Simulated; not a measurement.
CH4N, charge -1, singlet, geometry from GFN2-xTB (a state made from the parent by changing its charge) (a gas-phase anion, which may not be bound at this level); the program with MP2/aug-cc-pVDZ.

Input for the program:
Input:
```yaml
crystal:
  periodic: [false, false, false]
  atoms:
    - {symbol: C, position_ang: [-0.55009148, 0.13763145, 0.11693591]}
    - {symbol: N, position_ang: [0.70591414, -0.29093378, -0.23103345]}
    - {symbol: H, position_ang: [-0.83922377, 0.17135556, 1.26181893]}
    - {symbol: H, position_ang: [-1.30757821, -0.53288115, -0.33122954]}
    - {symbol: H, position_ang: [-0.89147856, 1.21833411, -0.21627359]}
    - {symbol: H, position_ang: [1.39743039, 0.35393926, 0.20130295]}
basis:
  gaussian:
    orbitals: aug-cc-pVDZ
total_charge: -1
magnetization: {spin_polarized: false}
correlation: {method: mp2, electrons: outside_noble_gas}
accuracy: high
```

Q: Predict the main parts of the log of this run.

A: 
```
Functional definition: HF
1656 factors; integrals over basis functions are off by at most 2.8e-9 eV
mean field evaluation 1: about -2571.8052 eV, gradient 2.0e1 eV
mean field evaluation 2: about -2571.8057 eV, gradient 2.0e1 eV
mean field evaluation 4: about -2572.9702 eV, gradient 3.2e0 eV
mean field evaluation 8: about -2573.0042 eV, gradient 1.8e-4 eV
mean field -2573.00411146 eV, -94.5561570512 hartree, gradient 1.6e-8 eV, S^2 0.000000; 0 other end points of the search recorded, 0 dependent functions left out
2 core orbitals not correlated
reference -2573.00411146 eV, -94.5561570512 hartree; 7, 7 occupied and 73, 73 virtual orbitals, 1656 factors
second order -9.88403952 eV of doubles, -0.00000000 eV of singles
Total energy: -2582.88815098 eV, -94.9193888039 hartree
```
